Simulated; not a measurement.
A made-up structure of CH₃OSSi (charge -1), closed shell:

O1  (0.592, -2.568, 0.076)
C2  (0.352, 0.648, 0.136)
Si3  (-0.375, -1.104, -0.162)
S4  (-2.433, -0.906, -0.790)
H5  (0.332, 1.248, -0.738)
H6  (1.366, 0.637, 0.447)
H7  (-0.169, 1.178, 0.891)
(Å)

It is relaxed with PBE-D4/def2-SVPD and then PBE0-D4/def2-TZVPD. Atoms count as bonded within 1.22 times the sum of their covalent radii (H–H: 0.88 Å). The end point is not checked to be a true minimum.

Problem. Does its bonding change? (Judge from chemistry; the calculation decides.)

Solution. By the calculation: No: no bond forms or breaks.

Where it ends: The first stage lowers the energy by 0.86 eV in 5 steps. It ends as CH₃OSSi ([CH3][Si]([O])[S]), total charge -1:
```
7
angstrom
O 0.5256 -2.2746 0.0677
C 0.3683 0.6065 0.1391
Si -0.4240 -1.0834 -0.1764
S -2.3383 -0.9714 -0.7637
H 0.3203 1.2140 -0.7692
H 1.4084 0.4999 0.4544
H -0.1953 1.1426 0.9082
```

Labels in which every atom is bracketed show which atoms are joined, not bond orders.

For scale, one of the runs: PBE0-D4/def2-TZVPD relaxation, 193 basis functions, launched by `dft run in.yaml --threads 2 --pin off --events-out ev --progress --plain --max-ram 4352MiB`. The run took about 42 s on 2 CPU threads of an Arm Neoverse V2 (shared host).
